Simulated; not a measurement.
Saddle point of CH7BOSe, closed shell (CH₅BO ([BH2][O][CH3]) + H₂Se → BH₃Se ([BH2][SeH]) + CH₄O ([CH3][OH]) (still joined by a long B–O bond); bonds formed: B1–Se7, O2–H6; bonds broken: H6–Se7; bonds weakened to dative contacts: B1–O2), PBE0-D4/def2-TZVP structure:

```
11
angstrom
B -0.9589 0.1190 -0.4976
O -0.1336 0.0238 0.7387
C 0.6600 -1.1415 0.8806
H -1.9829 0.7155 -0.3476
H -0.9131 -0.8393 -1.2169
H 0.5632 1.0010 0.0623
Se 0.4453 1.6441 -1.4488
H 1.2000 -1.0740 1.8255
H 0.0217 -2.0270 0.8880
H 1.3775 -1.2365 0.0566
H -0.2792 2.8147 -0.9407
```

Energies are electronic, without zero-point energy. Barriers and step energies count from the start structure reached by relaxing down the imaginary mode; all methods use the PBE0-D4 structures, on which another method's saddle can fall below an end. Program: an electronic-structure code. Basis: def2-TZVPP, with def2-QZVPP for the basis limit. Cores are frozen in the correlated methods. Filled d shells of the heavier atoms are correlated. The def2 sets are not built for correlating such inner shells, so the correlated values are less sure here. B3LYP uses VWN-RPA correlation. Extrapolation: Hartree–Fock as exp(−7.88 √X), correlation as X^−2.97.

| method | barrier (eV) | step energy (eV) |
| --- | --- | --- |
| SPW92 | 0.316 | -0.148 |
| PBE-D4 | 0.635 | 0.089 |
| BLYP-D4 | ? | 0.312 |
| r2SCAN-D4 | 0.751 | 0.120 |
| B97M-V | 1.000 | 0.228 |
| PBE0-D4 | ? | 0.062 |
| B3LYP-D4 | 0.981 | 0.272 |
| r2SCAN0-D4 | 0.844 | 0.089 |
| BHLYP-D4 | 1.164 | 0.264 |
| CAM-B3LYP-D4 | 1.030 | 0.243 |
| wB97X-V | 0.989 | 0.162 |
| wB97M-V | 0.974 | 0.163 |
| B2PLYP | 0.987 | 0.232 |
| PBE-QIDH | 0.841 | 0.040 |
| RPA on PBE | ? | 0.209 |
| HF | 1.719 | 0.506 |
| MP2 | 0.815 | 0.064 |
| CCSD | 1.078 | 0.192 |
| CCSD(T) | 0.947 | 0.146 |

Task: Fill in the withheld barriers. (To be estimated.)

Result: Computed: BLYP-D4 0.887; PBE0-D4 0.771; RPA on PBE 0.945 eV. Each is the energy of the saddle less that of the start structure, by the same method.

For comparison, the barrier by CCSD(T) at an estimated basis limit (MP2 extrapolated from triple and quadruple zeta, plus CCSD(T) − MP2 in triple zeta) is 0.934 eV.

No T1 diagnostic of these runs exceeds 0.012.

Labels in which every atom is bracketed show which atoms are joined, not bond orders.

For scale, one of the runs: CCSD(T)/def2-TZVPP, 239 basis functions, launched by `dft run in.yaml --threads 8 --pin off --events-out ev --progress --plain --max-ram 19148MiB`. Time: 23 s of wall clock on 8 CPU threads of an Intel Xeon 6975P-C; the host was shared. Peak host memory: 5.3 GiB.
